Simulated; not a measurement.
Results of a calculation; reference values are marked as such.
The mean radii <r> (bohr) of the occupied orbitals of an atom or ion are listed with their occupations. Level of theory: scalar-relativistic Kohn-Sham, LDA (Slater exchange, VWN5 correlation), spin-polarised, spherical densities, finite nucleus; Fermi nuclear charge, rms radius of each element as measured or else 0.836 A^(1/3) + 0.57 fm (a radial shooting solver on a logarithmic mesh with Libxc functionals).

| orbital | occ. | <r> |
|---|---|---|
| 1s down | 1 | 0.01143 |
| 1s up | 1 | 0.01143 |
| 2s up | 1 | 0.04793 |
| 2s down | 1 | 0.04793 |
| 2p up | 3 | 0.04635 |
| 2p down | 3 | 0.04635 |
| 3s up | 1 | 0.1242 |
| 3s down | 1 | 0.1242 |
| 3p up | 3 | 0.1312 |
| 3p down | 3 | 0.1312 |
| 3d up | 5 | 0.1201 |
| 3d down | 5 | 0.1201 |
| 4s up | 1 | 0.2657 |
| 4s down | 1 | 0.2657 |
| 4p up | 3 | 0.2914 |
| 4p down | 3 | 0.2913 |
| 4d up | 5 | 0.3006 |
| 4d down | 5 | 0.3005 |
| 4f up | 7 | 0.2883 |
| 4f down | 7 | 0.2882 |
| 5s up | 1 | 0.5284 |
| 5s down | 1 | 0.5276 |
| 5p up | 3 | 0.5950 |
| 5p down | 3 | 0.5943 |
| 5d up | 5 | 0.6625 |
| 5d down | 5 | 0.6620 |
| 6s up | 1 | 0.9843 |
| 6s down | 1 | 0.9871 |
| 5f up | 4 | 0.7571 |

Name the element and its charge. Open shells, if any, are filled with parallel spins first.

Answer. Z = 103, lawrencium, charge +19: Lr19+ in [Hg] 5f4. The 1s radius gives Z: for a bare nucleus <r> = (2 gamma + 1)/(2Z) with gamma = sqrt(1 - (Z/c)^2), 0.01126 bohr for Z = 103, and screening makes it slightly larger (0.01143 here). The occupations add up to 84, and the charge is Z minus that.

Time and hardware: the run behind this took 0.41 s on one thread (processor not recorded).
